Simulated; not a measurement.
Start from `N=[C](F)[GeH3]` and change one atom or group to get `N=C(O)F`.

PBE0-D4/def2-TZVP geometries, multiplicity 1. Each molecule was computed in one conformer, which needn't be the lowest.

Scalar relativity is left out up to krypton.

```
                                                                                  property  `N=[C](F)[GeH3]`
                                                       HOMO energy (B3LYP/def2-TZVPP) / eV             -7.96
                                                   HOMO–LUMO gap (ωB97M-V/def2-TZVPP) / eV             12.09
                                                        HOMO energy (PBE0/def2-TZVPP) / eV             -8.18
                                                         HOMO energy (PBE/def2-TZVPP) / eV             -6.74
ideal-gas entropy at 298 K and 1 bar (rigid rotor, harmonic PBE0-D4/def2-TZVP) / J/(mol·K)               319
                                                       LUMO energy (B3LYP/def2-TZVPP) / eV             -0.86
```

(1) What does the change do to each property? (Best estimate.)

Results:

(1) The program gave:
```
                                                                                  property  `N=C(O)F`  shift
                                                       HOMO energy (B3LYP/def2-TZVPP) / eV      -8.33  -0.37
                                                   HOMO–LUMO gap (ωB97M-V/def2-TZVPP) / eV      13.21   1.12
                                                        HOMO energy (PBE0/def2-TZVPP) / eV      -8.56  -0.38
                                                         HOMO energy (PBE/def2-TZVPP) / eV      -7.10  -0.36
ideal-gas entropy at 298 K and 1 bar (rigid rotor, harmonic PBE0-D4/def2-TZVP) / J/(mol·K)        269    -50
                                                       LUMO energy (B3LYP/def2-TZVPP) / eV       0.41   1.27
```

With PBE0 the HOMO falls by 0.38 eV and the LUMO rises by 1.45 eV, so the gap widens by about 1.83 eV. PBE moves the HOMO by -0.36 eV and ωB97M-V by -0.41 eV. The zero-point energy changes by -20.1 kJ/mol with -6 modes.

B3LYP here is the variant with VWN-RPA as its local correlation; programs differ in this.

Positive LUMOs are unbound, so they and the gaps depend on the basis.

Wall times of runs on species here (6 to 8 atoms): PBE0-D4/def2-TZVPP single point (2 runs), 1.2 to 1.7 s each; B97M-V/def2-TZVPP single point (2 runs), 3.4 to 4.3 s each; wB97M-V/def2-TZVPP single point (2 runs), 3.3 to 4.7 s each; PBE0-D4/def2-TZVP relaxation (2 runs), 12 to 15 s each; PBE0-D4/def2-TZVP vibrational analysis (2 runs), 36 to 57 s each. They ran on 2 to 4 threads of Arm Neoverse V2 (where recorded). Some hosts were shared, so the times are rough. The program was a development build.
